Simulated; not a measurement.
Values are calculated unless marked as measured or tabulated.
Species: Pa XXXVII. Configuration: [Kr] 4d10 4f9. Level of theory: non-relativistic Kohn-Sham, LDA (Slater exchange, Perdew-Wang correlation), spin-unpolarised, spherical densities, point nucleus; relativity is left out, which matters for an element this heavy (a radial shooting solver on a logarithmic mesh with Libxc functionals).

Normalised radial functions P(r) = r R(r), r in bohr:

r	3s	3p
0.001013	0.2570	0.0074
0.001142	0.2863	0.0093
0.001287	0.3184	0.0118
0.001452	0.3535	0.0149
0.001637	0.3916	0.0188
0.001845	0.4328	0.0236
0.002081	0.4771	0.0297
0.002365	0.5276	0.0379
0.002666	0.5777	0.0475
0.003006	0.6299	0.0594
0.003389	0.6836	0.0742
0.003821	0.7379	0.0925
0.004309	0.7915	0.1150
0.004858	0.8428	0.1425
0.005477	0.8897	0.1761
0.006225	0.9319	0.2197
0.007019	0.9608	0.2692
0.007914	0.9758	0.3282
0.008923	0.9725	0.3980
0.01006	0.9464	0.4797
0.01134	0.8926	0.5740
0.01279	0.8063	0.6813
0.01442	0.6833	0.8011
0.01639	0.5080	0.9411
0.01848	0.3011	1.0804
0.02083	0.0547	1.2225
0.02349	-0.2256	1.3599
0.02649	-0.5292	1.4824
0.02986	-0.8398	1.5772
0.03367	-1.1349	1.6285
0.03796	-1.3863	1.6190
0.04315	-1.5700	1.5217
0.04865	-1.6275	1.3319
0.05485	-1.5433	1.0356
0.06185	-1.2972	0.6307
0.06973	-0.8843	0.1269
0.07862	-0.3216	-0.4509
0.08864	0.3494	-1.0626
0.09995	1.0641	-1.6549
0.1136	1.7828	-2.1972
0.1281	2.3263	-2.5607
0.1444	2.6709	-2.7397
0.1628	2.7759	-2.7159
0.1836	2.6418	-2.5023
0.207	2.3110	-2.1416
0.2334	1.8576	-1.6980
0.2631	1.3679	-1.2416
0.2991	0.8911	-0.8079
0.3372	0.5379	-0.4898
0.3802	0.2914	-0.2679
0.4286	0.1403	-0.1308
0.4833	0.0593	-0.0564
0.5449	0.0217	-0.0211
0.6144	0.0068	-0.0068
0.6927	0.0018	-0.0018
0.7873	0.0003	-0.0004
0.8877	0.0001	-0.0001
1.001	0.0000	0.0000
1.128	0.0000	0.0000

3s: eigenvalue -5489.3 eV, 2 radial nodes at r = 0.0214, 0.0834 bohr, <r> = 0.173 bohr, 90 % of the charge inside 0.251 bohr. 3p: eigenvalue -5220.5 eV, 1 radial node at r = 0.0717 bohr, <r> = 0.164 bohr, 90 % of the charge inside 0.243 bohr.

Run time: the run behind this needed 0.08 s (wall time) on one thread (processor not recorded).
